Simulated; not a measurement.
All-electron atom: Sm4+ in [Xe] 4f4. All-electron calculation, scalar-relativistic Kohn-Sham, LDA (Slater exchange, Perdew-Wang correlation), spin-polarised, spherical densities, finite nucleus; open shells are filled with parallel spins first (spin-orbit coupling, left out, can overturn this in heavy ions); Fermi nuclear charge, rms radius 5.0819 fm. Program: a radial shooting solver on a logarithmic mesh with Libxc functionals.

Unscreened Slater integrals over Kohn-Sham orbitals (eV). They are taken over the spin-up orbitals.

F0(4f,4f): 29.859
F2(4f,4f): 14.316
F4(4f,4f): 9.0046
F6(4f,4f): 6.4844
F0(4f,5p): 19.309
F2(4f,5p): 6.8451
G2(4f,5p): 3.4194
G4(4f,5p): 2.7024
F0(4f,5s): 21.275
G3(4f,5s): 3.9673
F0(4f,4d): 32.873
F2(4f,4d): 15.864
F4(4f,4d): 10.149
G1(4f,4d): 18.698
G3(4f,4d): 11.764
G5(4f,4d): 8.3238
F0(5p,5p): 16.157
F2(5p,5p): 8.7606
F0(5p,5s): 17.100
G1(5p,5s): 11.540
F0(5p,4d): 20.083
F2(5p,4d): 5.8852
G1(5p,4d): 1.6661
G3(5p,4d): 1.6358
F0(5s,5s): 18.293
F0(5s,4d): 22.304
G2(5s,4d): 2.4402
F0(4d,4d): 36.941
F2(4d,4d): 18.789
F4(4d,4d): 12.578

Derived for the open shells (J is the average intra-shell exchange parameter used in DFT+U). 4f: F4/F2 = 0.629, F6/F2 = 0.453, J = (286 F2 + 195 F4 + 250 F6)/6435 = 1.161 eV.

Run time: the run behind this took 0.21 s of wall time on one thread (processor not recorded).
